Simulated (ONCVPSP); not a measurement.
Varying the ONCV potential for Cf

Base potential:

| Quantity | Value |
| --- | --- |
| Element | californium |
| Generator | ONCVPSP 4.0.1 |
| Type | optimised norm-conserving Vanderbilt (ONCV) |
| Functional | LDA (Perdew-Wang 92) |
| Relativity | fully relativistic |
| Frozen core | [Xe] 4f14 5d10 |
| Valence charge | 20 |
| Reference configuration | 5f10 6s2 6p6 (charge +2) |
| Partial waves | 6s: rc 1.85 bohr, ncon 4, nbas 8, qcut 5.8 1/bohr, 3 projectors, debl 1.9 Ha; 6p: rc 1.60 bohr, ncon 4, nbas 9, qcut 5.6 1/bohr, 1 projector; d scattering state at 0.29 Ha: rc 1.90 bohr, ncon 3, nbas 7, qcut 5.5 1/bohr, 1 projector; 5f: rc 1.55 bohr, ncon 4, nbas 9, qcut 10.2 1/bohr, 2 projectors, debl 2.5 Ha |
| Local potential | polynomial inside 1.00 bohr (lpopt 5, dvloc0 6 Ha) |
| Core correction | Teter function, fcfact 3.25, rcfact 1.75 |

Open shells are filled in proportion to 2j + 1.

In the s channel the program set the typed energies aside and used -2.597, 0.250, 2.150 Ha. In the d channel the program set the typed energies aside and used 0.050 Ha (j = l + 1/2; the other j can differ).

Cutoffs, loose and tight: the cutoffs (Ha) at which the residual kinetic energy of the hardest occupied pseudo-wave falls to 1 and 0.1 mHa per electron. They do not see the model core or the augmentation charge, which bear on the density cutoff. Test errors are all-electron minus pseudo excitation energies from the reference, over the configurations 5f10 6s2 6p6 7s2; 5f10 6s2 6p6 7s1; 5f9 6s2 6p6; 5f8 6s2 6p6. A dash means not determined; rows that change the core or the reference have their own tests. The largest error is taken over the tests solved by every variant that gives reliable tests at all: 5f10 6s2 6p6 7s1; 5f10 6s2 6p6 7s2; 5f9 6s2 6p6.

1 further variants are left out, since the program set their typed debl aside.

A true bound ghost makes a file unfit for plane-wave use even where its test errors are small: the radial tests pick states by their node count and pass the ghost by.

```csv
change,outcome,"cutoff, loose","cutoff, tight",bound ghosts,GHOST(+) flags above zero,largest test error (meV)
base,"generated, projector energies reset by the program",45 Ha,100 Ha,"s, p3/2, p1/2","d5/2, d3/2",-41
"core correction Teter function, fcfact 3.7, rcfact 1.75","generated, projector energies reset by the program",45 Ha,100 Ha,"s, p3/2, p1/2","d5/2, d3/2",-43
"local potential polynomial inside 1.00 bohr (lpopt 5, dvloc0 -2 Ha)","generated, projector energies reset by the program",45 Ha,100 Ha,"s, p3/2, d5/2, f7/2, p1/2, d3/2","s, f5/2",-5.8
d: rc 2.4,"generated, projector energies reset by the program",45 Ha,100 Ha,"s, p3/2, p1/2","d5/2, d3/2",-41
```

Question: What comes out with this change to the base: reference 5f10 6s2 6p6 6d1 7s1; waves 6s+7s: rc 1.85 bohr, ncon 4, nbas 8, qcut 5.8 1/bohr, 3 projectors, debl 1.9 Ha; 6d: rc 1.90 bohr, ncon 3, nbas 7, qcut 5.5 1/bohr, 1 projector?

Answer: outcome: generated; cutoff, loose: 45 Ha; cutoff, tight: 100 Ha; bound ghosts: s, p3/2, p1/2; GHOST(+) flags above zero: d5/2, d3/2; largest test error (meV): -2.7 over the solved tests; 2 of 4 tests not solved or not reliable.

Cost: 5 timed runs behind this took 11 to 12 s of wall time each (median 11 s), on one thread (processor not recorded).
